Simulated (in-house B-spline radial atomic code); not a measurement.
Lv⁵⁺. Computed with a B-spline radial atomic code. Model: all-electron spherical atom, spin shells full or empty, radial basis limit, no spin-orbit coupling, Breit or QED, empty-state partial waves extrapolated as (l+1/2)^-4, RPA, G0W0 and static COHSEX of the highest shell as one setting changes (uncorrelated shells keep exact exchange).

Configuration taken from the isoelectronic series.

Without the two-electron picture change, core correlation of heavy ions comes too large.

Given: element Lv; charge 5; filled core Rn; hamiltonian one-electron scalar X2C; mean-field start Hartree-Fock; highest l of empty states 9; nuclear rms radius 6.1226 fm; highest mean-field shell 7s up.

Shell: 5f 7 7, 6d 5 5, 7s 1 0 (electrons up and down).

```json
{"natural log step of frequency grid": "0.25", "RPA correlation energy (hartree)": "-10.576", "G0W0 level (eV)": "-75.136", "G0W0 minus most complete (meV)": "0", "RPA minus most complete (millihartree)": "0", "linearised minus solved G0W0 (meV)": "-0.2"}
{"natural log step of frequency grid": "0.4", "RPA correlation energy (hartree)": "-10.576", "G0W0 level (eV)": "-75.136", "G0W0 minus most complete (meV)": "0", "RPA minus most complete (millihartree)": "0", "linearised minus solved G0W0 (meV)": "-0.2"}
{"natural log step of frequency grid": "0.6", "RPA correlation energy (hartree)": "-10.576", "G0W0 level (eV)": "-75.136", "G0W0 minus most complete (meV)": "0", "RPA minus most complete (millihartree)": "0", "linearised minus solved G0W0 (meV)": "-0.2"}
{"natural log step of frequency grid": "0.9", "RPA correlation energy (hartree)": "-10.576", "G0W0 level (eV)": "-75.136", "G0W0 minus most complete (meV)": "0", "RPA minus most complete (millihartree)": "0.1", "linearised minus solved G0W0 (meV)": "-0.2"}
{"natural log step of frequency grid": "1.3", "RPA correlation energy (hartree)": "-10.573", "G0W0 level (eV)": "-75.137", "G0W0 minus most complete (meV)": "-0.9", "RPA minus most complete (millihartree)": "3.1", "linearised minus solved G0W0 (meV)": "-0.1"}
{"natural log step of frequency grid": "1.8", "RPA correlation energy (hartree)": "?", "G0W0 level (eV)": "?", "G0W0 minus most complete (meV)": "?", "RPA minus most complete (millihartree)": "?", "linearised minus solved G0W0 (meV)": "?"}
{"natural log step of frequency grid": "2.5", "RPA correlation energy (hartree)": "?", "G0W0 level (eV)": "?", "G0W0 minus most complete (meV)": "?", "RPA minus most complete (millihartree)": "?", "linearised minus solved G0W0 (meV)": "?"}
{"natural log step of frequency grid": "3.5", "RPA correlation energy (hartree)": "-10.557", "G0W0 level (eV)": "-75.23", "G0W0 minus most complete (meV)": "-94.9", "RPA minus most complete (millihartree)": "19", "linearised minus solved G0W0 (meV)": "0.4"}
```

Q: What follows for natural log step of frequency grid = 2.5?

A: RPA correlation energy -10.552 hartree; G0W0 level -75.098 eV; G0W0 minus most complete 38.1 meV; RPA minus most complete 24.1 millihartree; linearised minus solved G0W0 0.2 meV.

Q: What follows for natural log step of frequency grid = 1.8?

A: RPA correlation energy -10.576 hartree; G0W0 level -75.123 eV; G0W0 minus most complete 12.6 meV; RPA minus most complete 0.1 millihartree; linearised minus solved G0W0 0 meV.

Cost: 8 timed runs behind this needed 4.4 to 25 s of wall time each (median 7.9 s), on one thread of Intel Xeon Platinum 8488C (Sapphire Rapids). The hosts were shared with other jobs.
